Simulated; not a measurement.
All-electron atom: Eu3+ in [Xe] 4f6. Calculated with a radial shooting solver on a logarithmic mesh with Libxc functionals: scalar-relativistic Kohn-Sham, SOGGA, spin-polarised, spherical densities, point nucleus; open shells are filled with parallel spins first (spin-orbit coupling, left out, can overturn this in heavy ions).

Unscreened Slater integrals over Kohn-Sham orbitals (eV). They are taken over the spin-up orbitals. Empty in this configuration: 5d.

integral     value
F0(4f,4f)   29.164
F2(4f,4f)   13.745
F4(4f,4f)   8.5990
F6(4f,4f)   6.1790
F0(4f,5p)   18.917
F2(4f,5p)   6.7022
G2(4f,5p)   3.5533
G4(4f,5p)   2.7451
F0(4f,5s)   21.057
G3(4f,5s)   4.0957
F0(4f,4d)   32.709
F2(4f,4d)   15.587
F4(4f,4d)   9.9268
G1(4f,4d)   18.350
G3(4f,4d)   11.497
G5(4f,4d)   8.1216
F0(4f,5d)   14.398
F2(4f,5d)   3.8705
F4(4f,5d)   1.9425
G1(4f,5d)   1.8960
G3(4f,5d)   1.5363
G5(4f,5d)   1.1711
F0(5p,5p)   15.872
F2(5p,5p)   8.5872
F0(5p,5s)   16.902
G1(5p,5s)   11.351
F0(5p,4d)   19.824
F2(5p,4d)   5.6190
G1(5p,4d)   1.5689
G3(5p,4d)   1.5325
F0(5p,5d)   13.033
F2(5p,5d)   6.4070
G1(5p,5d)   7.5394
G3(5p,5d)   4.6785
F0(5s,5s)   18.230
F0(5s,4d)   22.302
G2(5s,4d)   2.3837
F0(5s,5d)   13.522
G2(5s,5d)   4.8310
F0(4d,4d)   37.613
F2(4d,4d)   19.123
F4(4d,4d)   12.794
F0(4d,5d)   14.813
F2(4d,5d)   2.9409
F4(4d,5d)   1.2286
G0(4d,5d)  0.63858
G2(4d,5d)  0.76401
G4(4d,5d)  0.62994
F0(5d,5d)   11.415
F2(5d,5d)   6.0298
F4(5d,5d)   4.0135

Derived for the open shells (J is the average intra-shell exchange parameter used in DFT+U). 4f: F4/F2 = 0.626, F6/F2 = 0.450, J = (286 F2 + 195 F4 + 250 F6)/6435 = 1.112 eV.

Cost: the calculation behind this took 0.28 s (wall time) on one thread (processor not recorded).
